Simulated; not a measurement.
Input (CCSD(T)/def2-QZVPPD):
A basis named .json is the Basis Set Exchange file of that set.

Input:
```yaml
crystal:
  periodic: [false, false, false]
  atoms:
    - {symbol: Cr, position_ang: [-0.00000000, -0.00000000, -0.06649837]}
    - {symbol: H, position_ang: [0.00000000, 0.00000000, 1.59596084]}
basis:
  gaussian:
    orbitals: def2-QZVPPD.json
magnetization: {spin_polarized: true, initial_magnetization: 5}
correlation: {method: ccsd_t, electrons: outside_noble_gas}
```

Output:

```
Functional definition: HF
integrals: 0.35 GiB planned
796 factors; integrals over basis functions are off by at most 5.8e-4 eV
mean field: 0.31 GiB planned
mean field evaluation 1: about -28403.8375 eV, gradient 2.5e1 eV
mean field evaluation 2: about -28403.8382 eV, gradient 2.5e1 eV
mean field evaluation 4: about -28405.6498 eV, gradient 2.5e0 eV
mean field evaluation 8: about -28405.7653 eV, gradient 3.4e-1 eV
mean field evaluation 16: about -28405.7768 eV, gradient 1.8e-1 eV
mean field evaluation 32: about -28400.1111 eV, gradient 2.7e1 eV
mean field evaluation 64: about -28405.7648 eV, gradient 3.4e-1 eV
mean field evaluation 96: about -28405.8246 eV, gradient 2.2e-1 eV
mean field evaluation 128: about -28405.8289 eV, gradient 2.4e-1 eV
mean field evaluation 160: about -28403.2627 eV, gradient 5.9e-2 eV
mean field evaluation 192: about -28401.3873 eV, gradient 5.9e0 eV
mean field evaluation 224: about -28405.1589 eV, gradient 2.1e-2 eV
mean field evaluation 256: about -28404.9831 eV, gradient 6.5e-3 eV
mean field evaluation 288: about -28403.2436 eV, gradient 8.2e-1 eV
mean field evaluation 320: about -28403.2629 eV, gradient 1.1e-2 eV
mean field evaluation 352: about -28403.1720 eV, gradient 2.5e-1 eV
mean field evaluation 384: about -28403.0617 eV, gradient 1.5e0 eV
mean field evaluation 416: about -28403.1581 eV, gradient 1.7e0 eV
mean field evaluation 448: about -28403.1071 eV, gradient 3.7e-4 eV
mean field evaluation 480: about -28403.1854 eV, gradient 9.7e-1 eV
mean field evaluation 512: about -28404.9831 eV, gradient 1.7e-4 eV
mean field evaluation 544: about -28403.1086 eV, gradient 2.5e-1 eV
mean field evaluation 576: about -28403.1646 eV, gradient 2.1e-1 eV
mean field evaluation 608: about -28403.0999 eV, gradient 1.1e-1 eV
mean field -28405.82893915 eV, -1043.8949593515 hartree, gradient 5.8e-6 eV, S^2 8.776457; 16 other end points of the search recorded, 0 dependent functions left out
determinant -28405.82893915 eV, -1043.8949593515 hartree, with singles and doubles -28409.71490688 eV, -1044.0377660314 hartree
determinant -28405.15896176 eV, -1043.8703381365 hartree, with singles and doubles -28408.34616851 eV, -1043.9874658240 hartree
determinant -28404.98308954 eV, -1043.8638749516 hartree, with singles and doubles -28408.20549468 eV, -1043.9822961562 hartree
determinant -28403.26302127 eV, -1043.8006636086 hartree, with singles and doubles -28406.62632500 eV, -1043.9242627409 hartree
determinant -28403.18544454 eV, -1043.7978127163 hartree, with singles and doubles -28406.29440566 eV, -1043.9120649300 hartree
determinant -28403.17606143 eV, -1043.7974678932 hartree, with singles and doubles -28406.27569930 eV, -1043.9113774842 hartree
determinant -28403.15685791 eV, -1043.7967621770 hartree, with singles and doubles -28406.25286889 eV, -1043.9105384819 hartree
determinant -28403.10710427 eV, -1043.7949337645 hartree, with singles and doubles -28406.22841671 eV, -1043.9096398808 hartree
9 core orbitals not correlated
reference -28405.82893915 eV, -1043.8949593515 hartree; 6, 1 occupied and 111, 116 virtual orbitals, 796 factors
second order -3.11228147 eV of doubles, -0.00000000 eV of singles
coupled cluster: 0.75 GiB planned
cycle   1  -3.81230400 eV  change   -4.2e-1 eV  update   3.2e-2
cycle   2  -3.83056169 eV  change   -1.8e-2 eV  update   1.5e-2
cycle   3  -3.85192284 eV  change   -2.1e-2 eV  update   1.1e-2
cycle   4  -3.86928918 eV  change   -1.7e-2 eV  update   7.3e-3
cycle   5  -3.88473521 eV  change   -1.5e-2 eV  update   5.1e-3
cycle   6  -3.89050695 eV  change   -5.8e-3 eV  update   2.6e-3
cycle   7  -3.89238877 eV  change   -1.9e-3 eV  update   1.1e-3
cycle   8  -3.89280522 eV  change   -4.2e-4 eV  update   4.7e-4
cycle   9  -3.89301416 eV  change   -2.1e-4 eV  update   2.3e-4
cycle  10  -3.89309373 eV  change   -8.0e-5 eV  update   9.9e-5
cycle  11  -3.89310261 eV  change   -8.9e-6 eV  update   4.1e-5
cycle  12  -3.89312501 eV  change   -2.2e-5 eV  update   2.2e-5
cycle  13  -3.89311834 eV  change    6.7e-6 eV  update   1.1e-5
cycle  14  -3.89311683 eV  change    1.5e-6 eV  update   6.0e-6
cycle  15  -3.89311111 eV  change    5.7e-6 eV  update   3.0e-6
cycle  16  -3.89310902 eV  change    2.1e-6 eV  update   1.5e-6
coupled cluster: 0.75 GiB planned
perturbative correction -0.12830671 eV, -0.0047151848 hartree
Total energy: -28409.85035489 eV, -1044.0427436539 hartree
```

The spin state was set by rule; other spins were not relaxed.
